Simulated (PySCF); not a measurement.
Geometry:
| atom | x (Å) | y (Å) | z (Å) |
| --- | --- | --- | --- |
| Zr1 | -0.024 | 0.001 | 0.002 |
| C2 | 0.010 | -0.011 | 2.172 |
| C3 | 0.043 | -0.019 | 3.400 |
| H4 | 0.076 | -0.026 | 4.476 |
| C5 | 2.019 | -0.011 | -0.727 |
| C6 | 3.177 | -0.018 | -1.136 |
| H7 | 4.193 | -0.026 | -1.492 |
| C8 | -1.038 | 1.785 | -0.709 |
| C9 | -1.600 | 2.801 | -1.109 |
| H10 | -2.092 | 3.692 | -1.462 |
| C11 | -1.042 | -1.773 | -0.727 |
| C12 | -1.601 | -2.781 | -1.148 |
| H13 | -2.092 | -3.667 | -1.517 |

Geometry: PBE0-D3(BJ)/def2-SVP; GIAO shifts from PySCF 2.14.0 with density-fitted response routines, gas phase, scalar relativity only through the core potential, averaged over equivalent atoms.

At PBE0/pcSseg-1 (def2-TZVP on Zr) (196 basis functions, 110 s wall time on 1 thread of an Intel Xeon, shared host):
```tsv
atoms	δ (ppm)
C2/C5/C8/C11	149.6
C3/C6/C9/C12	84.0
H4/H7/H10/H13	1.92
```

Referencing at the same level of theory: TMS for $^{13}$C (σref 184.41), $^{1}$H (σref 31.27).

Estimate the result of repeating the calculation with KT2/pcSseg-1 (def2-TZVP on Zr).

## Answers


| atoms | δ at KT2/pcSseg-1 (def2-TZVP on Zr) | change |
| --- | --- | --- |
| C2/C5/C8/C11 | 147.3 | -2.3 |
| C3/C6/C9/C12 | 74.9 | -9.1 |
| H4/H7/H10/H13 | 2.32 | +0.40 |

References, each an isolated molecule treated in the same way: TMS for $^{13}$C (σref 183.22) and $^{1}$H (σref 31.18).

The largest change is at C3/C6/C9/C12 (carbon bonded to C, H). Cost: 196 basis functions, 2.4 min wall time on 1 thread of an Intel Xeon, shared host.

Zr is described by an effective core potential, so it has no shielding of its own here; spin–orbit effects on the atoms bonded to it, which can be large, are absent, and the values of these neighbours are rough.
